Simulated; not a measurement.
A set of 12 reactions (substitution), with CCSD(T)/CBS values in kJ/mol:

| reaction | ΔE |
| --- | --- |
| `CC[N](C)[Zr]([OH])([OH])[OH]` + `C#CO` → `C#COCC` + `C[NH][Zr]([OH])([OH])[OH]` | 9.9 |
| `CCC(C)(C)C(C)(C)C` + `[OH][In]([SH])[SH]` → `C[O][In]([SH])[SH]` + `CCC(C)(C)C(C)C` | 57.1 |
| `CCC(C)(C)C(C)(C)C` + `O[Si](O)([SiH3])Br` → `CO[Si](O)([SiH3])Br` + `CCC(C)(C)C(C)C` | 49.1 |
| `CC[N](C)[Zr]([OH])([OH])[OH]` + `O[Si](O)(O)S` → `CCS[Si](O)(O)O` + `C[NH][Zr]([OH])([OH])[OH]` | -9.4 |
| `CCC(C)(C)C(C)(C)C` + `OBO` → `COBO` + `CC(C)(C)C(C)(C)C` | 47.4 |
| `CC1C=CCS1(=O)=O` + `C[O][SnH]([SH])[Cl]` → `C[O][SnH]([Cl])[S]C` + `O=S1(=O)CC=CC1` | 24.7 |
| `FC(F)(Br)C(F)(Cl)Br` + HCl → `FC(Cl)(Cl)Br` + `FC(F)Br` | 39.3 |
| `CCC(C)(C)C(C)(C)C` + `CC(=O)O` → `CCC(C)(C)OC(C)=O` + `CC(C)C` | 8.8 |
| `CCC(C)(C)C(C)(C)C` + `CCC(C)O` → `CCC(C)OC(C)(C)C` + `CCC(C)C` | 9.1 |
| `CCC(C)(C)C(C)(C)C` + `BNB` → `BN(B)CC` + `CC(C)C(C)(C)C` | 17.1 |
| `FC(F)(Br)C(F)(Cl)Br` + HI → `FC(F)(Br)I` + `FC(Cl)Br` | 25.2 |
| `FC(F)(Br)C(F)(Cl)Br` + H–F → `FC(F)(F)Br` + `FC(Cl)Br` | 2.9 |

Computed with an electronic-structure code on PBE0-D4/def2-TZVP structures; ΔE is electronic, products minus reactants. CCSD(T)/CBS adds triple-zeta CCSD(T) − MP2 to the extrapolated MP2 energy (def2 sets, frozen cores). This one scheme is used for every species. Functionals use def2-TZVPP. B3LYP here is the variant with VWN-RPA as its local correlation; programs differ in this. def2 core potentials past Kr. For Br, I, In, Sn, Zr outer-core shells are correlated without core-valence functions, which leaves a few kJ/mol of doubt a bond. Scalar relativity is left out up to krypton. Each species was taken in one conformer, which may not be the lowest.

(1) Give the mean, mean absolute and largest difference (level minus CCSD(T)/CBS, kJ/mol) for: PBE0-D4, B3LYP-D4, ωB97X-V, ωB97M-V, PBE, r2SCAN, B3LYP, HF/def2-TZVPP, SCS-MP2/def2-TZVPP, CCSD(T)/def2-TZVPP, SCS-MP2/def2-QZVPP, HF/CBS(def2), MP2/CBS(def2), CCSD/CBS(def2). (An estimate is asked.)

The largest T1 diagnostic in the set is 0.016, for `C[NH][Zr]([OH])([OH])[OH]` (customary mark 0.02).

CCSD(T)/CBS is a level of theory with its own doubt, and the functionals carry their triple-zeta basis error, so these figures describe this set and don't rank the functionals.

Answers

(1) The program gave:
```json
{"level": "PBE0-D4", "mean": "-5.9", "mean absolute": "5.9", "largest": "-18.7"}
{"level": "B3LYP-D4", "mean": "-10.9", "mean absolute": "10.9", "largest": "-19.7"}
{"level": "ωB97X-V", "mean": "-5.9", "mean absolute": "6.5", "largest": "-19.6"}
{"level": "ωB97M-V", "mean": "-2.9", "mean absolute": "3.9", "largest": "-15.9"}
{"level": "PBE", "mean": "-15.3", "mean absolute": "15.3", "largest": "-30.3"}
{"level": "r2SCAN", "mean": "-8.9", "mean absolute": "8.9", "largest": "-24.3"}
{"level": "B3LYP", "mean": "-21.1", "mean absolute": "21.1", "largest": "-39.4"}
{"level": "HF/def2-TZVPP", "mean": "-23.8", "mean absolute": "23.8", "largest": "-54.1"}
{"level": "SCS-MP2/def2-TZVPP", "mean": "-0.7", "mean absolute": "1.9", "largest": "-6.6"}
{"level": "CCSD(T)/def2-TZVPP", "mean": "1.1", "mean absolute": "2.8", "largest": "-7.8"}
{"level": "SCS-MP2/def2-QZVPP", "mean": "-1.5", "mean absolute": "1.5", "largest": "-4.0"}
{"level": "HF/CBS(def2)", "mean": "-24.3", "mean absolute": "24.3", "largest": "-54.8"}
{"level": "MP2/CBS(def2)", "mean": "5.0", "mean absolute": "5.6", "largest": "12.3"}
{"level": "CCSD/CBS(def2)", "mean": "-2.7", "mean absolute": "2.7", "largest": "-6.2"}
```

Wall-clock times of runs on species here (2 to 29 atoms): PBE0-D4/def2-TZVPP single point (37 runs), 0.15 to 23 s each on 2 to 8 threads, plus one NVIDIA H100 GPU for 14 of the runs; wB97X-V/def2-TZVPP single point (37 runs), 0.4 to 25 s each on 2 to 8 threads, plus one NVIDIA H100 GPU for 14 of the runs; wB97M-V/def2-TZVPP single point (37 runs), 0.55 to 29 s each on 2 to 8 threads, plus one NVIDIA H100 GPU for 14 of the runs; CCSD(T)/def2-QZVPP single point (6 runs), 0.75 to 33 s each on 2 to 4 threads, plus one NVIDIA H100 GPU for 2 of the runs; PBE0-D4/def2-TZVP relaxation (37 runs), 0.65 s to 3.5 min each on 2 to 8 threads, plus one NVIDIA H100 GPU for 14 of the runs; PBE0-D4/def2-TZVP vibrational analysis (24 runs), 1.2 s to 5.3 min each on 2 to 8 threads, plus one NVIDIA H100 GPU for 3 of the runs. They ran on various AMD EPYC, Arm Neoverse and Intel Xeon processors (where recorded). Some hosts and some GPUs were shared, and the program was a development build.
